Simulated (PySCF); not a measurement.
## Continuum solvent and chemical shifts

Structure with atom numbers: `[CH3:1][C:2]([CH3:3])([CH3:4])[SiH2:5][C:6]([F:7])=[C:8]([F:9])[F:10]`; H(Xn) means a hydrogen on atom n.

GIAO PBE0/pcSseg-1 in PySCF 2.14.0 with density-fitted response routines on one PBE0-D3(BJ)/def2-SVP conformer, non-relativistic, equivalent nuclei averaged. Solvents enter as an IEF-PCM continuum (benzene with ε = 2.3, chloroform with ε = 4.7) around the gas-phase geometry. Shifts are referred to TMS, CFCl3 computed in the same medium.

Gas phase, δ in ppm: C8 171.6, C6 133.0, C1/C3/C4 27.9, C2 18.1, Si5 -35.3, F10 -80.4, F9 -112.8, F7 -209.0, H(Si5) 4.27, H(C1)/H(C3)/H(C4) 1.09. Dipole moment 1.75 D.

Q: How does each δ change in the continuum?

A: 
| atoms | environment | Δδ, benzene | Δδ, chloroform |
| --- | --- | --- | --- |
| C8 | fully substituted alkene carbon | +0.4 | +0.7 |
| C6 | fully substituted alkene carbon | +1.0 | +1.6 |
| C1/C3/C4 | methyl carbon | +0.2 | +0.2 |
| C2 | fully substituted sp3 carbon bonded to Si | +0.7 | +1.1 |
| Si5 | silicon bonded to 2 C, 2 H | -0.1 | -0.2 |
| F10 | vinylic fluorine | -0.4 | -0.4 |
| F9 | vinylic fluorine | +0.6 | +1.1 |
| F7 | vinylic fluorine | -0.4 | -0.8 |
| H(Si5) | hydrogen on a silicon bonded to 2 C | -0.02 | -0.03 |
| H(C1)/H(C3)/H(C4) | hydrogen on a methyl carbon | +0.01 | +0.01 |

Changes are relative to the gas phase. The dipole moment becomes 1.93 D in benzene, 2.03 D in chloroform.

Q: Which of the listed nuclei move most (in ppm), and what does the model miss?

A: C6 (fully substituted alkene carbon, +1.6 ppm) in chloroform. A continuum only polarises the solute; specific hydrogen bonds, the anisotropy of aromatic solvents and changes of geometry or conformer are outside it.

Cost: 3 timed runs behind this (PBE0/pcSseg-1 NMR shielding; inputs of 21 atoms) needed 53 to 56 s of wall time each, on one thread of Arm Neoverse V2. The hosts were shared with other jobs.
